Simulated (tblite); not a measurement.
A geometry optimisation, step by step.

Species: C6H14BOP.
Bonds: B1–P2, P2–C3, C3–C4 (double), P2–C5, C5–C6, C6–O7, O7–C8, C8–C9, P2–C9. Hydrogens: H10, H11, H12 on B1; H13 on C3; H14, H15 on C4; H16, H17 on C5; H18, H19 on C6; H20, H21 on C8; H22, H23 on C9.
Bond orders are those of one Lewis drawing.

Computed with GFN2-xTB (tblite), gas phase: L-BFGS steps from a force-field or distance-geometry start until the largest atomic force falls under 0.01 eV/Å. 5 of its 117 geometries are shown.

Step 0: E = -755.4245 eV, largest atomic force 2.376 eV/Å
```
atom  x, y, z in Å  |  force x, y, z in eV/Å
B1     -0.948   -2.272   -0.338   -0.668  -0.703  -0.128
P2     -0.323   -0.517    0.013   -0.705  -2.266   0.114
C3     -1.679    0.595    0.326   -0.779   1.263  -0.646
C4     -2.607    0.835   -0.625    0.733  -0.069   0.927
C5      0.794   -0.525    1.460    0.102   0.439   0.226
C6      1.615    0.766    1.441    0.753  -0.131   0.785
O7      2.375    0.889    0.244   -0.632   0.613   0.446
C8      1.552    1.276   -0.835    0.180   0.056  -0.655
C9      0.712    0.090   -1.339    0.261   0.873  -0.360
H10    -0.038   -3.016   -0.433    0.496   0.063   0.010
H11    -1.578   -2.266   -1.356    0.032   0.287  -0.051
H12    -1.664   -2.628    0.557    0.069   0.286   0.108
H13    -1.768    1.100    1.292    0.102  -0.289  -0.197
H14    -2.545    0.339   -1.587   -0.124   0.218   0.218
H15    -3.429    1.519   -0.417    0.193  -0.385  -0.252
H16     1.474   -1.396    1.394   -0.414   0.334  -0.070
H17     0.204   -0.595    2.392    0.184  -0.044  -0.369
H18     0.969    1.648    1.622    0.152  -0.176  -0.324
H19     2.330    0.728    2.301   -0.132   0.116  -0.698
H20     0.902    2.142   -0.580    0.183  -0.374   0.128
H21     2.199    1.611   -1.666    0.127  -0.094   0.406
H22     1.380   -0.717   -1.683   -0.314   0.189   0.173
H23     0.067    0.418   -2.172    0.201  -0.205   0.210
```

Step 29: E = -755.7926 eV, largest atomic force 0.079 eV/Å
```
atom  x, y, z in Å  |  force x, y, z in eV/Å
B1     -0.999   -2.442   -0.378    0.005   0.032   0.008
P2     -0.345   -0.670   -0.007   -0.072  -0.027  -0.019
C3     -1.581    0.623    0.306    0.009   0.011   0.015
C4     -2.522    0.918   -0.578    0.043   0.038  -0.014
C5      0.777   -0.500    1.449   -0.030  -0.037  -0.041
C6      1.563    0.810    1.460    0.009   0.006   0.004
O7      2.297    1.030    0.282    0.020   0.014  -0.014
C8      1.497    1.294   -0.842   -0.012  -0.007  -0.022
C9      0.715    0.075   -1.327   -0.010  -0.051   0.023
H10    -0.021   -3.112   -0.497    0.016   0.020   0.005
H11    -1.627   -2.329   -1.384   -0.006   0.008   0.006
H12    -1.665   -2.728    0.567   -0.001  -0.009  -0.001
H13    -1.572    1.091    1.284    0.016   0.001  -0.006
H14    -2.567    0.422   -1.535    0.018   0.017   0.007
H15    -3.278    1.665   -0.389   -0.017  -0.040   0.009
H16     1.471   -1.343    1.415    0.002  -0.037  -0.022
H17     0.173   -0.593    2.355    0.025  -0.004   0.012
H18     0.884    1.658    1.639   -0.019   0.042  -0.009
H19     2.313    0.786    2.255   -0.017   0.018   0.056
H20     0.800    2.120   -0.628   -0.003   0.020   0.027
H21     2.199    1.616   -1.616   -0.018   0.033  -0.029
H22     1.408   -0.707   -1.646    0.008  -0.033  -0.015
H23     0.076    0.341   -2.174    0.032  -0.017   0.020
```

Step 58: E = -755.8055 eV, largest atomic force 0.030 eV/Å
```
atom  x, y, z in Å  |  force x, y, z in eV/Å
B1     -1.010   -2.453   -0.376    0.000   0.014   0.006
P2     -0.361   -0.686    0.004   -0.003   0.001   0.007
C3     -1.561    0.637    0.327   -0.003   0.009  -0.010
C4     -2.462    1.002   -0.573   -0.004  -0.004   0.001
C5      0.797   -0.521    1.428    0.011   0.000   0.004
C6      1.515    0.830    1.454   -0.008  -0.002   0.006
O7      2.252    1.091    0.285   -0.021  -0.011   0.001
C8      1.446    1.288   -0.851   -0.007   0.004  -0.004
C9      0.729    0.018   -1.308    0.008  -0.001  -0.005
H10    -0.016   -3.091   -0.530    0.012  -0.023  -0.001
H11    -1.660   -2.330   -1.366   -0.015   0.001  -0.011
H12    -1.648   -2.775    0.575   -0.012  -0.008   0.014
H13    -1.566    1.062    1.325   -0.006  -0.014  -0.001
H14    -2.490    0.548   -1.551    0.018   0.024   0.002
H15    -3.210    1.752   -0.370    0.010  -0.015  -0.002
H16     1.529   -1.326    1.326    0.008  -0.007   0.013
H17     0.246   -0.679    2.359   -0.001   0.007  -0.006
H18     0.788    1.641    1.622    0.006   0.002  -0.005
H19     2.247    0.846    2.266    0.005   0.010  -0.003
H20     0.706    2.081   -0.655    0.002   0.003   0.003
H21     2.131    1.632   -1.631    0.001   0.009   0.000
H22     1.460   -0.759   -1.546    0.006  -0.006  -0.017
H23     0.134    0.216   -2.202   -0.007   0.007   0.005
```

Step 87: E = -755.8172 eV, largest atomic force 0.027 eV/Å
```
atom  x, y, z in Å  |  force x, y, z in eV/Å
B1     -1.040   -2.493   -0.338    0.008   0.003   0.005
P2     -0.330   -0.742    0.014   -0.006  -0.001  -0.001
C3     -1.563    0.540    0.357    0.006  -0.005   0.004
C4     -2.296    1.112   -0.585   -0.008   0.014  -0.004
C5      0.838   -0.524    1.426   -0.013  -0.012  -0.011
C6      1.472    0.869    1.432   -0.001  -0.024   0.009
O7      2.193    1.154    0.259    0.008   0.012   0.023
C8      1.377    1.296   -0.877    0.007  -0.002   0.012
C9      0.726   -0.016   -1.314   -0.012  -0.011  -0.009
H10    -0.091   -3.182   -0.543    0.013   0.009   0.002
H11    -1.735   -2.326   -1.293    0.007  -0.013  -0.008
H12    -1.651   -2.790    0.640    0.003   0.004   0.009
H13    -1.754    0.735    1.407   -0.002  -0.002  -0.013
H14    -2.142    0.894   -1.630    0.005   0.008  -0.007
H15    -3.080    1.817   -0.358   -0.014   0.010   0.014
H16     1.614   -1.287    1.320    0.002   0.007   0.010
H17     0.307   -0.707    2.364    0.002   0.006  -0.009
H18     0.694    1.635    1.586    0.012  -0.012  -0.002
H19     2.201    0.943    2.244    0.003   0.011  -0.006
H20     0.596    2.049   -0.685    0.002   0.016  -0.005
H21     2.041    1.669   -1.662   -0.007  -0.008  -0.006
H22     1.495   -0.758   -1.544    0.007  -0.014   0.008
H23     0.125    0.136   -2.212   -0.021   0.005  -0.015
```

Step 116: E = -755.8233 eV, largest atomic force 0.009 eV/Å
```
atom  x, y, z in Å  |  force x, y, z in eV/Å
B1     -0.987   -2.539   -0.300    0.000  -0.001  -0.002
P2     -0.354   -0.749   -0.007    0.001  -0.001   0.002
C3     -1.602    0.513    0.351    0.003  -0.001   0.005
C4     -2.239    1.236   -0.558   -0.004  -0.001  -0.008
C5      0.806   -0.526    1.409   -0.001   0.000   0.001
C6      1.447    0.863    1.412    0.000   0.002  -0.001
O7      2.172    1.141    0.240    0.001  -0.003  -0.001
C8      1.360    1.286   -0.900    0.000   0.000  -0.001
C9      0.698   -0.022   -1.337   -0.002   0.001   0.005
H10     0.008   -3.177   -0.455   -0.001   0.000  -0.003
H11    -1.674   -2.468   -1.269    0.002  -0.004  -0.003
H12    -1.588   -2.821    0.689    0.000   0.001   0.000
H13    -1.894    0.561    1.395   -0.001   0.001  -0.006
H14    -1.992    1.182   -1.607    0.003  -0.001   0.004
H15    -3.035    1.913   -0.294    0.000   0.004   0.001
H16     1.579   -1.294    1.315   -0.001  -0.001   0.002
H17     0.265   -0.699    2.342    0.005  -0.003   0.002
H18     0.670    1.630    1.562   -0.002   0.003  -0.003
H19     2.175    0.939    2.224    0.001   0.001   0.000
H20     0.589    2.050   -0.715    0.000   0.000  -0.003
H21     2.030    1.646   -1.685    0.000   0.002   0.001
H22     1.463   -0.770   -1.564   -0.004   0.000   0.000
H23     0.098    0.131   -2.236   -0.002   0.001   0.007
```

Problem. Summarise the path.

Solution. The energy falls by 38.48 kJ/mol from step 0 to step 116; nine tenths of that is first reached at step 23. It falls at every step. The largest force goes from 2.376 to 0.009 eV/Å. Among the bonds P2–C9 changes most, from 1.807 to 1.845 Å; the atoms move by 0.357 Å rms after alignment.

The cost below is that of the whole relaxation. Hardware: an Arm Neoverse V2 with one thread, on a shared host. Cost: 0.88 s.
